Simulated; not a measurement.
Computed with an electronic-structure code on PBE0-D4/def2-TZVP structures; ΔE is electronic, products minus reactants. CCSD(T)/CBS adds triple-zeta CCSD(T) − MP2 to the extrapolated MP2 energy (def2 sets, frozen cores). This one scheme is used for every species. DFT in def2-TZVPP. B3LYP here is the variant with VWN-RPA as its local correlation; programs differ in this. For Ge outer-core shells are correlated without core-valence functions, which leaves a few kJ/mol of doubt a bond. Scalar relativity is left out up to krypton. One conformer a species, not always the lowest.

Reaction (substitution at a C–Ge bond): `[CH3][Ge]([CH3])([CH3])[Cl]` + `COCS` → `COCSC` + `[CH3][GeH]([CH3])[Cl]`

```json
{"level": "PBE-D4", "ΔE (kJ/mol)": "37.7", "difference from CCSD(T)/CBS": "-4.7"}
{"level": "r2SCAN-D4", "ΔE (kJ/mol)": "40.3", "difference from CCSD(T)/CBS": "-2.1"}
{"level": "PBE0-D4", "ΔE (kJ/mol)": "39.1", "difference from CCSD(T)/CBS": "-3.3"}
{"level": "B3LYP-D4", "ΔE (kJ/mol)": "39.6", "difference from CCSD(T)/CBS": "-2.8"}
{"level": "ωB97X-V", "ΔE (kJ/mol)": "38.9", "difference from CCSD(T)/CBS": "-3.5"}
{"level": "ωB97M-V", "ΔE (kJ/mol)": "40.9", "difference from CCSD(T)/CBS": "-1.5"}
{"level": "PBE", "ΔE (kJ/mol)": "36.9", "difference from CCSD(T)/CBS": "-5.5"}
{"level": "r2SCAN", "ΔE (kJ/mol)": "39.9", "difference from CCSD(T)/CBS": "-2.5"}
{"level": "PBE0", "ΔE (kJ/mol)": "38.2", "difference from CCSD(T)/CBS": "-4.2"}
{"level": "B3LYP", "ΔE (kJ/mol)": "38.4", "difference from CCSD(T)/CBS": "-4.0"}
{"level": "MP2/def2-TZVPP", "ΔE (kJ/mol)": "47.0", "difference from CCSD(T)/CBS": "4.6"}
{"level": "HF/def2-QZVPP", "ΔE (kJ/mol)": "37.6", "difference from CCSD(T)/CBS": "-4.8"}
{"level": "MP2/def2-QZVPP", "ΔE (kJ/mol)": "44.7", "difference from CCSD(T)/CBS": "2.3"}
{"level": "SCS-MP2/def2-QZVPP", "ΔE (kJ/mol)": "42.1", "difference from CCSD(T)/CBS": "-0.3"}
{"level": "HF/CBS(def2)", "ΔE (kJ/mol)": "37.5", "difference from CCSD(T)/CBS": "-4.9"}
{"level": "MP2/CBS(def2)", "ΔE (kJ/mol)": "43.5", "difference from CCSD(T)/CBS": "1.1"}
{"level": "CCSD(T)/CBS", "ΔE (kJ/mol)": "42.4", "difference from CCSD(T)/CBS": "0"}
```

Largest T1 diagnostic among the species: 0.011.

In def2-TZVPP, CCSD(T) changes the Hartree–Fock value by +7.4 kJ/mol (the triples alone add −0.2 kJ/mol) and MP2 changes it by +8.4 kJ/mol.

CCSD(T)/CBS has its own doubt, a few kJ/mol and more with outer-core shells, so smaller differences from it don't rank the levels.

Wall times of runs on species here (10 to 14 atoms): PBE-D4/def2-TZVPP single point (4 runs), 2.4 to 3.3 s each on 2 to 4 threads, plus one NVIDIA H100 GPU for one of the runs; wB97X-V/def2-TZVPP single point (4 runs), 3.2 to 9 s each on 2 to 4 threads, plus one NVIDIA H100 GPU for one of the runs; MP2/def2-QZVPP single point (3 runs), 8 to 31 s each on 2 to 4 threads, plus one NVIDIA H100 GPU for one of the runs; PBE0-D4/def2-TZVP vibrational analysis (3 runs), 2.3 to 4 min each on 2 to 4 threads, plus one NVIDIA H100 GPU for one of the runs. They ran on various AMD EPYC and Arm Neoverse processors. The hosts and some GPUs were shared, and the program was a development build.
